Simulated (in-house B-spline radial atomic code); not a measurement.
RPA and G0W0 for Rn IX (Rn8+), [Xe] 4f14 5d10, as one setting changes: the highest l of the empty states. Start: Hartree-Fock. A dash marks a level of low quasi-particle weight. Computed with an all-electron radial atomic-structure program (B-spline basis): all electrons, scalar-relativistic (spin-free one-electron X2C), finite nucleus, each spin shell either full or empty, empty states to the listed l with an (l + 1/2)⁻⁴ tail; G0W0 by contour deformation at full frequency.

Without the two-electron picture change, the correlation of inner shells comes somewhat too large for so heavy an element.

| highest l of the empty states | RPA summed (Eh) | RPA extrapolated (Eh) | G0W0 level (eV) |
| --- | --- | --- | --- |
| 5 | -5.7743 | -6.8301 | 5d -157.61 |
| 6 | -6.1675 | -6.8427 | 5d -157.64 |
| 7 | -6.3834 | -6.8248 | 5d -157.70 |
| 8 | ? | ? | ? |
| 9 | -6.5811 | -6.7803 | 5d -157.67 |
| 10 | ? | ? | ? |
| 11 | -6.6564 | -6.7557 | 5d -157.66 |

Problem. What belongs in the row for 10?

Solution. RPA summed (Eh): -6.6269; RPA extrapolated (Eh): -6.7659; G0W0 level (eV): 5d -157.66.

Problem. What belongs in the row for 8?

Solution. RPA summed (Eh): -6.5073; RPA extrapolated (Eh): -6.8012; G0W0 level (eV): 5d -157.68.

Timing: 7 timed runs behind this needed 2.5 to 4.8 s of wall time each (median 3.7 s), on one thread (processor not recorded).
